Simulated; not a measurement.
Reactions of C₄H₆O₂, SMILES `CC(=O)CC=O`.

Gas-phase electronic energies from the program, PBE0-D4/def2-TZVP geometries. CBS: MP2 limit from def2 TZ/QZ plus the TZ coupled-cluster correction, frozen cores. This one scheme is used for every species. Elements past krypton have def2 core potentials. For Sn outer-core shells are correlated without core-valence functions, which leaves a few kJ/mol of doubt a bond. One conformer a species, not always the lowest. Close contacts that the SMILES don't draw, and that count in the energies: Sn···O 2.65 Å in `CC(=O)[O][SnH3]`.

```
                                                           reaction  CCSD(T)/CBS(def2) (eV)
                          `CC(=O)CC=O` + `OCO` → `O=CCOCO` + `CC=O`                    0.69
           `CC(=O)CC=O` + `[OH][SnH3]` → `CC(=O)[O][SnH3]` + `CC=O`                   -0.87
`CC(=O)CC=O` + `O[SiH2]S[SiH2]Cl` → `CO[SiH2]S[SiH2]Cl` + `O=CCC=O`                       ?
                  `CC(=O)CC=O` + `CB(O)F` → `CB(F)OC(C)=O` + `CC=O`                   -0.15
          `CC(=O)CC=O` + `OC[SiH2]Cl` → `O=COC[SiH2]Cl` + `CC(C)=O`                   -0.63
      `CC(=O)CC=O` + `O=Cc1ccccc1` → `CC(=O)CC(=O)c1ccccc1` + `C=O`                       ?
                                         `CC(=O)CC=O` → `O=C1CCCO1`                   -0.72
                          `CC(=O)CC=O` + CH₃NH₂ → `NCCC=O` + `CC=O`                    0.17
                                         `CC(=O)CC=O` → `C#COC(C)O`                       ?
        `CC(=O)CC=O` + `C[Si](O)(O)F` → `CO[Si](C)(O)F` + `O=CCC=O`                    0.96
```

Fill in the missing values. (Best estimate.)

The program gave: `CC(=O)CC=O` + `O[SiH2]S[SiH2]Cl` → `CO[SiH2]S[SiH2]Cl` + `O=CCC=O`: +0.98 eV; `CC(=O)CC=O` + `O=Cc1ccccc1` → `CC(=O)CC(=O)c1ccccc1` + `C=O`: +0.04 eV; `CC(=O)CC=O` → `C#COC(C)O`: +1.98 eV.

Largest T1 diagnostic: 0.016, for `O=CCC=O`.

Wall times of runs on species here (4 to 22 atoms): PBE0-D4/def2-TZVP relaxation (23 runs), 4.1 s to 2.7 min each on 2 to 4 threads, plus one NVIDIA H100 GPU for 7 of the runs; PBE0-D4/def2-TZVP vibrational analysis (15 runs), 4 s to 6.3 min each on 2 to 4 threads, plus one NVIDIA H100 GPU for one of the runs. They ran on various AMD EPYC, Arm Neoverse and Intel Xeon processors (where recorded). Some hosts and some GPUs were shared, and the program was a development build.
